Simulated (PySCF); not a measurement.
The aim was a calculation of CF4, charge +1, doublet, geometry from GFN2-xTB (a state made from the parent by changing its charge; the spin is typed, not shown lowest) with frozen-core DF-MP2/def2-SVP (PySCF).

The PySCF input:
```python
from pyscf import gto, scf, mp

mol = gto.M(
    atom='''
F     0.02137483   -1.05306722   -0.80331463
C     0.00000000   -0.00000000   -0.00000000
F    -0.20172491    1.12121488   -0.67594829
F    -0.99596699   -0.07435725    0.87019687
F     1.17631706    0.00620959    0.60906605
''',
    basis='def2-svp',
    charge=1,
    spin=1,
    verbose=3,
)

mf = scf.UHF(mol)
mf = mf.density_fit(auxbasis='def2-universal-jkfit')
mf.kernel()

pt = mp.MP2(mf)
pt.kernel()
pt.frozen = 5
print('E(MP2) = %.10f' % pt.e_tot)
```

It wrote (shortened):

```
converged SCF energy = -434.686444719355  <S^2> = 0.79670786  2S+1 = 2.0461748
E(DFUMP2) = -435.554075337562  E_corr = -0.867630618206932
E(SCS-DFUMP2) = -435.514235380631  E_corr = -0.827790661276162
E(MP2) = -435.5540753376
```

Why isn't this the intended calculation, and what should change?

frozen was set behind kernel(). The run ends without an error, but with the wrong result: -435.55408 Eh against -435.54305 Eh for the correct input (-6.92 kcal/mol). Signs: MP2 correlation energy -0.8676 Eh in place of -0.8566 Eh. Both runs rest on the same broken-symmetry UHF solution, with the hole on two of the four fluorines (Mulliken charges +0.15 on these, -0.16 on the other two). Mend: set frozen ahead of kernel().
```diff
-pt = mp.MP2(mf)
+pt = mp.MP2(mf, frozen=5)
 pt.kernel()
-pt.frozen = 5
 print('E(MP2) = %.10f' % pt.e_tot)
```
